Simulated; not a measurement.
The copper ion Cu4+, configuration [Ar] 3d6 4s1 (not the ground configuration).

All-electron calculation, Dirac Kohn-Sham, PW91, spin-unpolarised, spherical densities, point nucleus; open shells fill j = l - 1/2 first. Program: a radial shooting solver on a logarithmic mesh with Libxc functionals.

Energy parts (eV):
part                       energy
total                  -44889.439
kinetic                 45677.798
electron-nucleus      -106212.745
Hartree                 17422.509
exchange-correlation    -1777.002

Orbitals (lengths in bohr, moments of r in powers of bohr; r(90%) holds 90 % of the orbital's charge):
\begin{tabular}{lrrrrr}
orbital & occ. & eigenvalue (eV) & r(90%) & <1/r> & small-component weight \\ \hline
1s1/2 & 2 & -8933.051 & 0.0931 & 29.16 & 1.09e-02 \\
2s1/2 & 2 & -1147.324 & 0.364 & 6.358 & 2.07e-03 \\
2p1/2 & 2 & -1015.561 & 0.335 & 6.313 & 2.05e-03 \\
2p3/2 & 4 & -995.0738 & 0.339 & 6.172 & 2.02e-03 \\
3s1/2 & 2 & -193.7533 & 1.03 & 2.058 & 4.82e-04 \\
3p1/2 & 2 & -152.3125 & 1.08 & 1.943 & 4.41e-04 \\
3p3/2 & 4 & -149.5016 & 1.10 & 1.911 & 4.32e-04 \\
3d3/2 & 4 & -80.5516 & 1.27 & 1.650 & 3.35e-04 \\
3d5/2 & 2 & -80.1653 & 1.27 & 1.642 & 3.33e-04 \\
4s1/2 & 1 & -51.3860 & 2.68 & 0.7221 & 9.74e-05 \\
\end{tabular}

The highest occupied level is 4s1/2 at -51.386 eV. The density falls to 0.001 e/bohr^3 at r = 3.02 bohr.

Timing: the run behind this took 0.14 s on one thread (processor not recorded).
